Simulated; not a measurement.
Reactions of `BC(=N)F`.

Gas-phase electronic energies from the program, PBE0-D4/def2-TZVP geometries. CBS: MP2 limit from def2 TZ/QZ plus the TZ coupled-cluster correction, frozen cores. This one scheme is used for every species. DFT in def2-TZVPP. def2 core potentials past Kr. For As, Ge, In outer-core shells are correlated without core-valence functions, which leaves a few kJ/mol of doubt a bond. Scalar relativity is left out up to krypton. One conformer a species, not always the lowest. Close contacts that the SMILES don't draw, and that count in the energies: H···B 1.36 Å in `B[As](C)[SiH3]`; O···B 1.73 Å in `BC(=O)CO`.

```csv
reaction,PBE0-D4 (kJ/mol),CCSD/CBS(def2) (kJ/mol),MP2/CBS(def2) (kJ/mol),B2PLYP (kJ/mol)
`BC(=N)F` + `C[O][AlH][NH2]` → `B[NH][AlH][O]C` + `N=CF`,-127,-119,-124,-119
`BC(=N)F` + acetone → `BCC(C)=O` + `N=CF`,-5,-3,-5,0
`BC(=N)F` + `C[As](C)[SiH3]` → `B[As](C)[SiH3]` + `CC(=N)F`,-73,-45,-64,-43
`BC(=N)F` + HCl → `N=C(F)Cl` + BH₃,61,70,63,64
`BC(=N)F` + `[NH2][GeH3]` → `B[NH][GeH3]` + `N=CF`,-146,-145,-148,-147
`BC(=N)F` + `O=CCO` → `BC(=O)CO` + `N=CF`,-8,2,-3,2
`BC(=N)F` + `OCF` → `BOCF` + `N=CF`,-129,-133,-134,-135
`BC(=N)F` + `[SiH3][SiH2][InH2]` → `B[SiH2][InH2]` + `N=C(F)[SiH3]`,19,26,9,24
`BC(=N)F` + orthosilicic acid → `BO[Si](O)(O)O` + `N=CF`,-124,-127,-127,-129
```

(1) Give the CCSD(T)/CBS values in the same order. (An estimate is asked.)

Largest T1 diagnostic: 0.015, for `B[SiH2][InH2]`.

## Answers

(1) The calculation gave: -122, -3, -53, 69, -145, -1, -132, 17, -126 kJ/mol.

Wall-clock times of runs on species here (2 to 13 atoms): PBE0-D4/def2-TZVPP single point (23 runs), 0.2 to 5.5 s each; PBE0-D4/def2-TZVP vibrational analysis (20 runs), 1.5 s to 4.1 min each. They ran on 2 to 4 threads of various Arm Neoverse and Intel Xeon processors (where recorded). Some hosts were shared with other jobs. The program was a development build.
